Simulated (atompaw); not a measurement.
## PBE PAW (atompaw) dataset for zirconium, scalar-relativistic all-electron reference.

atompaw 4.2.0.5 input, output lines left out:

```
Zr 40
GGA-PBE scalarrelativistic loggrid 1500 logderivrange -4 5 226
5 5 4 0 0 0
5 1 0
4 2 2
0 0 0
c
c
c
c
v
c
c
v
v
c
v
2
3.00 2.70 2.35 2.80
y
4
n
n
y
4.3
n
custom polynom2 7 10 vanderbiltortho sinc
bessel
3.00
3.00
1.65
3.00
3.00
3.00
```

All-electron outer shells of the reference configuration (PBE, scalar-relativistic, ld1.x):

```
shell  level (eV)  outermost node (bohr)  outermost maximum (bohr)
   3d     -174.71                      –                      0.35
   4s      -54.50                   0.55                      1.08
   4p      -32.46                   0.56                      1.17
   5s       -4.44                   1.47                      3.15
   4d       -3.60                   0.58                      1.59
   5p       -1.47                   1.70                      4.15
```

Results:

```
Cutoffs needed                                           : 21 Ry and 45 Ry (the cutoffs (Ry, on a coarse ladder) from which the occupation-weighted sum of valence levels, in a spherical-Bessel basis at the reference potential, stays within 10 and 1 mRy of its value at 400 Ry)
Ghost test                                               : no extra level below or beside the all-electron valence levels (s, p, d, f tested) (spherical-Bessel basis up to 400 Ry, 20 bohr box)
Lowest eigenvalue of the overlap operator                : 0.50 (p channel)
Overlap eigenvalues printed by atompaw (projector basis) : 0.0209, 0.539, 1.48, 5.95, 145, 2.08e+04
Share of each valence orbital outside the PAW sphere     : 5s 68 %, 4p 1 %, 5p 89 %, 4d 22 %
```

Generation and tests took about 7.5 s on one core of a shared server CPU.
